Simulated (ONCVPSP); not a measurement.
Plane-wave convergence, ONCV potential for Mo (Z = 42)

```
Element                 : Mo
Generator               : ONCVPSP 4.0.1
Type                    : optimised norm-conserving Vanderbilt (ONCV)
Functional              : PBE
Relativity              : fully relativistic
Frozen core             : [Ar] 3d10
Valence charge          : 14
Reference configuration : 4s2 4p6 4d5 5s0.75 5p0.25
Partial waves           : 4s+5s: rc 1.75 bohr, ncon 4, nbas 7, qcut 6.4 1/bohr, 2 projectors; 4p+5p: rc 2.40 bohr, ncon 4, nbas 8, qcut 5.3 1/bohr, 2 projectors; 4d: rc 1.85 bohr, ncon 4, nbas 9, qcut 9.5 1/bohr, 3 projectors, debl 2.7 Ha
Local potential         : polynomial inside 1.55 bohr (lpopt 5, dvloc0 0 Ha)
Core correction         : polynomial model core, fcfact 0.55
```

Open shells are filled in proportion to 2j + 1.

For each optimised wave give the share of its norm inside rc, the residual kinetic energy above qcut (Ha) and the cutoffs (Ha) for errors of 10, 1, 0.1 and 0.01 mHa per electron.

| wave | norm inside rc | residual KE | 10 mHa | 1 mHa | 0.1 mHa | 0.01 mHa |
| --- | --- | --- | --- | --- | --- | --- |
| 4s | 0.938 | 3.2e-05 | 11.8 | 15.8 | 19.1 | 36.5 |
| 5s | 0.048 | 2.6e-05 | 6.8 | 14.4 | 18.4 | 27.9 |
| 4p j=3/2 | 0.980 | 9.0e-06 | 8.5 | 10.7 | 12.4 | 14.7 |
| 5p j=3/2 | 0.043 | 1.4e-06 | 5.4 | 8.4 | 10.8 | 12.8 |
| 4p j=1/2 | 0.983 | 1.2e-05 | 8.7 | 10.8 | 12.6 | 15.0 |
| 5p j=1/2 | 0.050 | 2.5e-06 | 5.8 | 8.8 | 11.1 | 13.2 |
| 4d j=5/2 | 0.537 | 2.7e-09 | 15.1 | 21.2 | 26.6 | 31.5 |
| d projector 2 j=5/2 | 0.130 | 5.2e-09 | 17.4 | 23.4 | 29.0 | 33.9 |
| d projector 3 j=5/2 | 0.144 | 2.0e-07 | 20.8 | 26.4 | 31.9 | 37.4 |
| 4d j=3/2 | 0.549 | 2.7e-09 | 15.4 | 21.5 | 26.8 | 31.7 |
| d projector 2 j=3/2 | 0.131 | 5.8e-09 | 17.6 | 23.6 | 29.2 | 34.1 |
| d projector 3 j=3/2 | 0.145 | 2.1e-07 | 21.2 | 26.7 | 32.1 | 37.6 |

The occupied waves need 21 Ha and 27 Ha for 1 and 0.1 mHa. 1 of 4 tests not solved or not reliable.

Timing: the ONCVPSP run behind this took 6.8 s on one thread (processor not recorded).
